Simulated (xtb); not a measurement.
C2H6Cd, charge +2, triplet, geometry from GFN2-xTB of the parent state (such geometries of metal compounds can be far from the true shape) (a state made from the parent by changing its charge; the spin is typed, not shown lowest); GFN0-xTB run with xtb.

Here is a job for xtb.
```
$ xtb mol.xyz --gfn 0 --chrg 2 --uhf 2 --json

# file mol.xyz
9

Cd    -0.00037268     0.00343970     0.00023157
C      1.73182186     0.27276271    -1.39398400
H      2.38256325    -0.58009537    -1.20848620
H      2.17886356     1.22547614    -1.11533101
H      1.29760715     0.27539917    -2.39231866
C     -1.72996139    -0.28993399     1.39282796
H     -2.18648018    -1.22965941     1.08664593
H     -2.37381884     0.57386956     1.23647050
H     -1.29200896    -0.32706786     2.38884011
```

The log (banner, timings and long lists left out):

```
   ID    Z sym.   atoms
    1   48 Cd     1
    2    6 C      2, 6
    3    1 H      3-5, 7-9

           -------------------------------------------------
          |                Calculation Setup                |
           -------------------------------------------------

           -------------------------------------------------
          |                 G F N 0 - x T B                 |
           -------------------------------------------------

          ...................................................
          :                      SETUP                      :
          :.................................................:
          :  # basis functions                  24          :
          :  # atomic orbitals                  24          :
          :  # shells                           18          :
          :  # electrons                        14          :
          :  electronic temp.          300.0000000     K    :
          :  accuracy                    1.0000000          :
          :  -> integral cutoff          0.2500000E+02      :
          :  -> integral neglect         0.1000000E-07      :
          ...................................................

         :::::::::::::::::::::::::::::::::::::::::::::::::::::
         ::                     SUMMARY                     ::
         :::::::::::::::::::::::::::::::::::::::::::::::::::::
         :: total energy              -4.563310095696 Eh    ::
         :: gradient norm              0.050400558142 Eh/a0 ::
         :: HOMO-LUMO gap              3.233263930650 eV    ::
         ::.................................................::
         :: H0 energy                 -7.669656664340 Eh    ::
         :: repulsion energy           0.120114129457 Eh    ::
         :: electrostat energy         2.987150577265 Eh    ::
         :: -> Gsolv                   0.000000000000 Eh    ::
         ::    -> Gsasa                0.000000000000 Eh    ::
         ::    -> Gshift               0.000000000000 Eh    ::
         :: dispersion energy         -0.000918138077 Eh    ::
         :: short-range corr.          0.000000000000 Eh    ::
         :: add. restraining           0.000000000000 Eh    ::
         :: total charge               2.000000000000 e     ::
         :::::::::::::::::::::::::::::::::::::::::::::::::::::

           -------------------------------------------------
          |                Property Printout                |
           -------------------------------------------------

    * Orbital Energies and Occupations

         #    Occupation            Energy/Eh            Energy/eV
      -------------------------------------------------------------
         1        2.0000           -0.6299044             -17.1406
         2        2.0000           -0.6202884             -16.8789
         3        2.0000           -0.5380783             -14.6419
         4        2.0000           -0.5380762             -14.6418
         5        2.0000           -0.5340868             -14.5332
         6        2.0000           -0.5340841             -14.5332
         7        1.0000           -0.4781283             -13.0105
         8        1.0000           -0.4024920             -10.9524 (HOMO)
         9                         -0.2836717              -7.7191 (LUMO)
        10                         -0.1553922              -4.2284
        11                         -0.1420225              -3.8646
        12                         -0.1420196              -3.8646
        13                         -0.1284018              -3.4940
        14                         -0.0968618              -2.6357
        15                         -0.0968609              -2.6357
        16                          0.0449568               1.2233
        17                          0.0449676               1.2236
        18                          0.2053252               5.5872
        19                          0.2618754               7.1260
       ...                                ...                  ...
        24                          1.0951183              29.7997
      -------------------------------------------------------------
                  HL-Gap            0.1188203 Eh            3.2333 eV
             Fermi-level            0.0000000 Eh            0.0000 eV

     #   Z          covCN         q      C6AA      α(0)
     1  48 Cd       1.628     0.176   224.927    28.445
     2   6 C        3.587    -0.242    29.101     7.897
     3   1 H        0.925     0.385     0.505     1.111
     4   1 H        0.925     0.385     0.504     1.110
     5   1 H        0.925     0.385     0.504     1.111
     6   6 C        3.587    -0.242    29.101     7.897
     7   1 H        0.925     0.385     0.505     1.111
     8   1 H        0.925     0.385     0.504     1.110
     9   1 H        0.925     0.385     0.504     1.111

 Mol. C6AA /au·bohr⁶  :        893.381968
 Mol. C8AA /au·bohr⁸  :      47013.804230
 Mol. α(0) /au        :         50.901588

Wiberg/Mayer (AO) data.
largest (>0.10) Wiberg bond orders for each atom

 ---------------------------------------------------------------------------
     #   Z sym  total        # sym  WBO       # sym  WBO       # sym  WBO
 ---------------------------------------------------------------------------
     1  48 Cd   1.139 --     2 C    0.427     6 C    0.427
     2   6 C    3.426 --     4 H    0.947     5 H    0.947     3 H    0.947
                             1 Cd   0.427     6 C    0.155
     3   1 H    0.982 --     2 C    0.947
     4   1 H    0.982 --     2 C    0.947
     5   1 H    0.982 --     2 C    0.947
     6   6 C    3.426 --     8 H    0.947     9 H    0.947     7 H    0.947
                             1 Cd   0.427     2 C    0.155
     7   1 H    0.982 --     6 C    0.947
     8   1 H    0.982 --     6 C    0.947
     9   1 H    0.982 --     6 C    0.947
 ---------------------------------------------------------------------------

Topologies differ in total number of bonds
Writing topology from bond orders to xtbtopo.mol

 dipole moment from electron density (au)
     X       Y       Z
   0.0005  -0.0044  -0.0003  total (Debye):    0.011

           -------------------------------------------------
          | TOTAL ENERGY               -4.563310095696 Eh   |
          | GRADIENT NORM               0.050400558142 Eh/α |
          | HOMO-LUMO GAP               3.233263930650 eV   |
           -------------------------------------------------

normal termination of xtb
```
